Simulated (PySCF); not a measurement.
**Vertical excitation energies**

Compound: C4H8F2S.
SMILES: `C[C@H](S)CC(F)F`

Method: PySCF 2.14.0, density-fitted response routines, TDDFT wB97X-D/def2-SVPD, vertical, gas phase, core orbitals frozen in the response. Geometry: PBE0-D3(BJ)/def2-SVP, one conformer, isolated molecule. Torsions of this conformer, `[CH3:1][C@H:2]([SH:3])[CH2:4][CH:5]([F:6])[F:7]`: C1–C2–C4–C5 -170°, C2–C4–C5–F6 59°, H–S3–C2–C1 72°.

```json
{"state": "S1", "E (eV)": "5.59", "λ (nm)": "221.8", "ν̃ (cm⁻¹)": "45090", "f": "0.0024", "|μ| (D)": "0.33", "main configurations (H = HOMO, L = LUMO)": "H→L (68%), H→L+1 (20%)"}
{"state": "S2", "E (eV)": "6.43", "λ (nm)": "192.8", "ν̃ (cm⁻¹)": "51860", "f": "0.036", "|μ| (D)": "1.21", "main configurations (H = HOMO, L = LUMO)": "H→L+1 (72%), H→L (22%)"}
{"state": "S3", "E (eV)": "7.57", "λ (nm)": "163.8", "ν̃ (cm⁻¹)": "61070", "f": "0.015", "|μ| (D)": "0.72", "main configurations (H = HOMO, L = LUMO)": "H→L+2 (89%)"}
{"state": "S4", "E (eV)": "7.91", "λ (nm)": "156.7", "ν̃ (cm⁻¹)": "63830", "f": "0.040", "|μ| (D)": "1.15", "main configurations (H = HOMO, L = LUMO)": "H→L+4 (65%), H→L+3 (17%)"}
{"state": "S5", "E (eV)": "8.03", "λ (nm)": "154.5", "ν̃ (cm⁻¹)": "64740", "f": "0.048", "|μ| (D)": "1.25", "main configurations (H = HOMO, L = LUMO)": "H→L+3 (51%), H→L+7 (15%), H→L+5 (9%)"}
{"state": "S6", "E (eV)": "8.31", "λ (nm)": "149.2", "ν̃ (cm⁻¹)": "67040", "f": "0.041", "|μ| (D)": "1.14", "main configurations (H = HOMO, L = LUMO)": "H-1→L (66%)"}
```

The lowest singlet comes at 222 nm (539 kJ/mol) in the ultraviolet; it is very weak; its leading configuration is HOMO→LUMO (68%). The most intense listed level is S5 at 8.03 eV (154 nm, f = 0.048), 2.44 eV above S1. Löwdin shares by element: HOMO sulfur 74%, carbon 14% or more, hydrogen 6% or more; LUMO sulfur 43%, hydrogen 18% or more, carbon 13% or more (atoms not listed hold the other 26%). The listed states span 2.72 eV, and the widest gap between neighbours is 1.14 eV (S2 to S3). Orbital energies (eV): HOMO-3 -12.20, HOMO-2 -11.63, HOMO-1 -11.16, HOMO -9.03, LUMO 1.70, LUMO+1 1.98, LUMO+2 2.58. The oscillator strengths of these states sum to 0.181; summed over the whole spectrum of an exact calculation they would give the number of electrons, 66 (Thomas–Reiche–Kuhn). Singlets were solved by full linear response.

The run took about 60 s of CPU time (one thread, shared machine).
